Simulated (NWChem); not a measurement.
Species: C2H6BF3O; SMILES of its parts COC.FB(F)F

```xyz
13

B      0.0000    -0.8473     0.0000
F      1.3571    -0.8785     0.0000
F     -0.5867    -1.2544     1.1479
F     -0.5867    -1.2544    -1.1479
C      0.0191     1.4993     1.1981
O     -0.3320     0.8152     0.0000
C      0.0191     1.4993    -1.1981
H      1.1107     1.6322     1.2570
H     -0.3301     0.8748     2.0267
H     -0.4892     2.4740     1.2143
H     -0.4892     2.4740    -1.2143
H      1.1107     1.6322    -1.2570
H     -0.3301     0.8748    -2.0267
```
Atoms are numbered in this order, from 1.

Level: PBE0/def2-SVP (NWChem), optimised geometry, unscaled harmonic frequencies. 

```
frequency (cm⁻¹)  IR intensity (km/mol)
----------------  ---------------------
53                                  0.4
131                                 2.0
184                                 0.0
226                                 2.5
229                                 0.1
279                                 9.3
331                                 4.9
367                                 6.2
470                                21.9
500                                12.7
503                                 0.9
630                               314.3
841                               198.8
970                                13.5
1111                               32.9
1157                                2.5
1206                                2.7
1207                               35.6
1278                               17.2
1304                              321.1
1333                              376.7
1437                                4.9
1455                               11.8
1457                                3.6
1471                                6.1
1481                               19.2
1488                               26.0
3064                               14.8
3068                               27.1
3168                               24.0
3171                                0.0
3230                                0.3
3230                                0.0
```

- zero-point energy = 60.1 kcal/mol
- thermal correction to the enthalpy at 298.15 K (with zero-point energy) = 65.8 kcal/mol
- heat capacity Cv = 27.8 cal/(mol K)
- entropy at 298.15 K and 1 atm (symmetry number 1) = 88.2 cal/(mol K)
- dipole moment = 5.40 D

Rigid rotor and harmonic oscillator; modes under 100 cm⁻¹ make the entropy uncertain.
